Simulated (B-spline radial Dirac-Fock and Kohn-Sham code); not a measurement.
# How the binding energies of Cf⁸¹⁺ add up

System: the Cf⁸¹⁺ ion, configuration [Ne] 3s2 3p5; nuclear rms radius 5.8435 fm (A = 251).

Model: Dirac-Fock energy differences between relaxed states, corrected for Breit and QED terms. Program: a radial finite-basis atomic code. Correlation energy is missing from these numbers. Energies are counted from the vacuum level. Subshells whose hole state is unreliable or did not converge are left out.

All terms are in eV, carry their sign (relaxation lowers the binding energy) and add up to the binding energy; ⟨r⟩ is the mean radius of the orbital in the initial state.

```csv
subshell,−ε (Koopmans),relaxation,Breit,QED,binding energy,⟨r⟩ (bohr)
K (1s),143603.6,-42.25,-598.20,-322.47,142640.6,0.012
L1 (2s),33580.0,-8.94,-75.99,-56.95,33438.1,0.051
L2 (2p1/2),32746.0,-12.57,-123.31,-6.83,32603.3,0.041
M1 (3s),13256.4,-1.08,-18.68,-15.15,13221.5,0.126
"M2,3 (3p)",11972.0,-1.12,-19.81,-2.78,11948.3,0.134
```

For the deepest level, K (1s), the Breit terms make up -0.419 % of the binding energy, QED -0.226 % and orbital relaxation -0.030 %.

Going to the tabulated ground configuration of the next ion removes an electron from M2,3 (3p), computed at 11948.3 eV. NIST lists 11470 ± 160 eV as the ionisation energy of this species (theoretical), -478.32 eV from the computed value. Where a p, d or f shell is open in either ion the computed value averages over both j values and all terms, while the table refers to the lowest levels; that difference holds spin-orbit splitting (largest in heavy or highly charged ions), term energies where several electrons share open shells, and correlation, and it can reach 10 % or more.
